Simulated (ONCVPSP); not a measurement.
# iron (Fe): ONCV pseudisation with PBE, scalar-relativistic reference atom.

ONCVPSP 4.0.1 was run on this input:

```
# ATOM AND REFERENCE CONFIGURATION
# atsym  z   nc   nv     iexc    psfile
  Fe 26.00    3    3        4      upf
#
#   n    l    f
    1    0    2.00
    2    0    2.00
    2    1    6.00
    3    0    2.00
    3    1    6.00
    3    2    5.00
#
# PSEUDOPOTENTIAL AND OPTIMIZATION
# lmax
    2
#
#   l,   rc,      ep,       ncon, nbas, qcut
    0    0.85    0.00    3    8    6.50
    1    1.00    0.00    4    8   13.40
    2    1.15    0.00    4    9   10.80
#
# LOCAL POTENTIAL
# lloc, lpopt,  rc(5),   dvloc0
    4    5    0.80    0.00
#
# VANDERBILT-KLEINMAN-BYLANDER PROJECTORs
# l, nproj, debl
    0    3    2.40
    1    2    4.00
    2    1    1.30
#
# MODEL CORE CHARGE
# icmod, fcfact, rcfact
    2    0.20    0.90
#
# LOG DERIVATIVE ANALYSIS
# epsh1, epsh2, depsh
   -6.00    5.00    0.04
#
# OUTPUT GRID
# rlmax, drl
    6.00    0.01
#
# TEST CONFIGURATIONS
# ncnf
    4
# nvcnf
#   n    l    f
    4
    3    0    2.00
    3    1    6.00
    3    2    6.00
    4    0    2.00
#
    4
    3    0    2.00
    3    1    6.00
    3    2    6.00
    4    0    1.00
#
    3
    3    0    2.00
    3    1    6.00
    3    2    6.00
#
    5
    3    0    2.00
    3    1    6.00
    3    2    5.00
    4    0    2.00
    4    1    1.00
#
```

Command:

```bash
oncvpsp.x < Fe.dat > Fe.out
```

Resulting log (shortened: citation, most of the input echo, consistency checks and plot data are left out):

```
ONCVPSP  (Optimized Norm-Conservinng Vanderbilt PSeudopotential)
scalar-relativistic version 4.0.1

#   n    l    f        energy (Ha)
    1    0    2.00    -2.5860396E+02
    2    0    2.00    -3.1528369E+01
    2    1    6.00    -2.7071080E+01
    3    0    2.00    -4.8203685E+00
    3    1    6.00    -3.5632565E+00
    3    2    5.00    -1.5881289E+00

Reference configufation results
  iterations    25
  all-electron total energy (Ha)   -1.27027584D+03

Begin loop to  construct optimized pseudo wave functions
and semi-local pseudopoentials for all angular momenta

WARNING wellstate: negative energy specified for n= 4 l=  0
WARNING scattering state with energy  0.25000000
WARNING will be used for the first projector

   Wellstate for l =  0  n =  6
     eigenvalue =   0.2500
     asymptotic potential =   0.7500
     half-point radius =  4.8367

   Wellstate for l =  0  n =  6
     eigenvalue =   2.6500
     asymptotic potential =   3.1500
     half-point radius =  2.2332

Calculating optimized projector #   1

 for l=   0

    Fraction of norm inside rc  0.611007
    Optimizing pswf for qcut=   6.52 a_B^-1,  ecut=  21.25 Ha
    Residual kinetic energy error=  4.46D-02 Ha

    Energy error per electron        Cutoff
         Ha          eV             Ha
         0.01000     0.27211       97.85
         0.00100     0.02721      281.02

Calculating optimized projector #   2

 for l=   0

    Fraction of norm inside rc  0.013259
    Optimizing pswf for qcut=   6.52 a_B^-1,  ecut=  21.25 Ha
    Residual kinetic energy error=  4.05D-03 Ha

    Energy error per electron        Cutoff
         Ha          eV             Ha
         0.01000     0.27211        9.16
         0.00100     0.02721       31.07
         0.00010     0.00272      120.58
         0.00001     0.00027      366.61

Calculating optimized projector #   3

 for l=   0

    Fraction of norm inside rc  0.012914
    Optimizing pswf for qcut=   6.52 a_B^-1,  ecut=  21.25 Ha
    Residual kinetic energy error=  7.88D-03 Ha

    Energy error per electron        Cutoff
         Ha          eV             Ha
         0.01000     0.27211       19.50
         0.00100     0.02721       46.63
         0.00010     0.00272      123.14
         0.00001     0.00027      349.45

   Wellstate for l =  1  n =  5
     eigenvalue =   0.4367
     asymptotic potential =   0.9367
     half-point radius =  2.0880

Calculating optimized projector #   1

 for l=   1

    Fraction of norm inside rc  0.721700
    Optimizing pswf for qcut=  13.39 a_B^-1,  ecut=  89.60 Ha
    Residual kinetic energy error=  7.10D-07 Ha

    Energy error per electron        Cutoff
         Ha          eV             Ha
         0.01000     0.27211       24.72
         0.00100     0.02721       49.99
         0.00010     0.00272       67.35
         0.00001     0.00027       78.53

Calculating optimized projector #   2

 for l=   1

    Fraction of norm inside rc  0.019254
    Optimizing pswf for qcut=  13.39 a_B^-1,  ecut=  89.60 Ha
    Residual kinetic energy error=  1.90D-07 Ha

    Energy error per electron        Cutoff
         Ha          eV             Ha
         0.01000     0.27211       18.11
         0.00100     0.02721       25.88
         0.00010     0.00272       52.15
         0.00001     0.00027       70.59

Calculating optimized projector #   1

 for l=   2

    Fraction of norm inside rc  0.696485
    Optimizing pswf for qcut=  10.79 a_B^-1,  ecut=  58.25 Ha
    Residual kinetic energy error=  6.75D-04 Ha

    Energy error per electron        Cutoff
         Ha          eV             Ha
         0.01000     0.27211       47.67
         0.00100     0.02721       56.88
         0.00010     0.00272      200.62
         0.00001     0.00027      247.51

Construct Vanderbilt / Kleinmman-Bylander projectors

B matrix Hermiticity error, ll=   0
   1   2    4.0536E-04
   1   3    6.5377E-04
   2   3   -4.2057E-05

  Orthonormal projector coefficients  3.9992E+02  2.5297E+01  9.0516E+00

B matrix Hermiticity error, ll=   1
   1   2   -3.2391E-04

  Orthonormal projector coefficients  9.8469E+00  1.5430E+00

Model core correction analysis
  based on d2Exc/dn_idn_j

d2excae - all-electron derivatives

   -4.417860D-02   -4.113557D-02   -3.256678D-02
   -4.113582D-02   -3.955818D-02   -3.216069D-02
   -3.256723D-02   -3.216093D-02   -3.094819D-02

d2excps - pseudofunction derivatives with no core correction

   -4.849229D-02   -4.203171D-02   -3.493422D-02
   -4.203297D-02   -4.075649D-02   -3.549276D-02
   -3.493491D-02   -3.549291D-02   -3.321816D-02

rms 2nd derivative error    2.586719E-03

amplitude prefactor, scale prefactor
    7.2334    1.2485

d2excps - pseudofunction derivatives with core correction

   -4.025838D-02   -3.924319D-02   -3.409534D-02
   -3.924320D-02   -3.918693D-02   -3.488906D-02
   -3.409547D-02   -3.488918D-02   -3.300852D-02

rms 2nd derivative error    2.272381E-03

Pseudoatom total energy -120.816078

Diagnostic tests using Vanderbilt-Kleinman-Bylander pseudopotentials
  1 or more projectors used as specified by nproj input data

   l    rcore       rmatch      e in        delta e   norm test  slope test

   0   0.8546419   0.8805906  -4.8203685   0.0008151   1.0002200   1.0007365
   0   0.8546419   0.8805906   0.2500000   0.0004511   1.0007146   1.0007146
   0   0.8546419   0.8805906   2.6500000  -0.0000855   1.0008275   1.0008275

   1   1.0044531   1.0349504  -3.5632565  -0.0000308   1.0001649   1.0002092
   1   1.0044531   1.0349504   0.4367435   0.0000484   1.0004657   1.0004657

   2   1.1526122   1.1876080  -1.5881289  -0.0000046   0.9999998   1.0000166

 Testing for bound ghosts
   n   l    E NL Schr. Eq   E Basis Diag.   E Cutoff

   1   0       -4.819553       -4.818695    476.55

   2   1       -3.563287       -3.562609    299.88

   3   2       -1.588134       -1.584412    259.23

 Testing for highly-localized positive-energy ghosts
       l    <radius>/rc     E Basis Diag.   E Cutoff

       0        0.991110       35.716537    476.55  WARNING - GHOST(+)

       0        0.476462      643.941945    476.55  WARNING - GHOST(+)

Test configuration 0

   n   l     f        eae           eps        diff
   1   0  2.0000 -258.60395753
   2   0  2.0000  -31.52836909
   2   1  6.0000  -27.07108001
   3   0  2.0000   -4.82036848   -4.81955338    8.15D-04
   3   1  6.0000   -3.56325652   -3.56328730   -3.08D-05
   3   2  5.0000   -1.58812892   -1.58813355   -4.63D-06

    Total energies and differences
      AE_ref= -1.27027584D+03  AE_tst= -1.27027584D+03  dif=  0.00D+00
      PS_ref= -1.20816078D+02  PS_tst= -1.20816078D+02  dif=  2.84D-14
      PSP excitation error= -2.84D-14

Test configuration 1

   n   l     f        eae           eps        diff
   1   0  2.0000 -257.20572988
   2   0  2.0000  -30.12438750
   2   1  6.0000  -25.66770032
   3   0  2.0000   -3.45509099   -3.45210257    2.99D-03
   3   1  6.0000   -2.20653441   -2.20501481    1.52D-03
   3   2  6.0000   -0.27580115   -0.27584075   -3.96D-05
   4   0  2.0000   -0.19448241   -0.19435272    1.30D-04

    Total energies and differences
      AE_ref= -1.27027584D+03  AE_tst= -1.27244976D+03  dif= -2.17D+00
      PS_ref= -1.20816078D+02  PS_tst= -1.22989865D+02  dif= -2.17D+00
      PSP excitation error= -1.34D-04

Test configuration 2

   n   l     f        eae           eps        diff
   1   0  2.0000 -257.52143923
   2   0  2.0000  -30.43309633
   2   1  6.0000  -25.97699549
   3   0  2.0000   -3.76841372   -3.76541396    3.00D-03
   3   1  6.0000   -2.52035344   -2.51866904    1.68D-03
   3   2  6.0000   -0.58637748   -0.58645802   -8.05D-05
   4   0  1.0000   -0.45307640   -0.45279724    2.79D-04

    Total energies and differences
      AE_ref= -1.27027584D+03  AE_tst= -1.27212896D+03  dif= -1.85D+00
      PS_ref= -1.20816078D+02  PS_tst= -1.22669237D+02  dif= -1.85D+00
      PSP excitation error=  3.59D-05

Test configuration 3

   n   l     f        eae           eps        diff
   1   0  2.0000 -257.89188151
   2   0  2.0000  -30.79313517
   2   1  6.0000  -26.33789794
   3   0  2.0000   -4.13325749   -4.13046390    2.79D-03
   3   1  6.0000   -2.88533696   -2.88358604    1.75D-03
   3   2  6.0000   -0.94508788   -0.94534645   -2.59D-04

    Total energies and differences
      AE_ref= -1.27027584D+03  AE_tst= -1.27153351D+03  dif= -1.26D+00
      PS_ref= -1.20816078D+02  PS_tst= -1.22074097D+02  dif= -1.26D+00
      PSP excitation error=  3.46D-04

Test configuration 4

psatom: WARNING lschvkbb convergence error n,l,iter=   3   1  52
ea(ii),et,emin,emax -1.185463E-01 -1.066916E-01 -1.066916E-01 -1.066916E-01
run_config: WARNING for fully non-local PS atom, stg. 2
 WARNING no output for configuration 5
```

The run took about 5.9 s on one core of a shared server CPU.
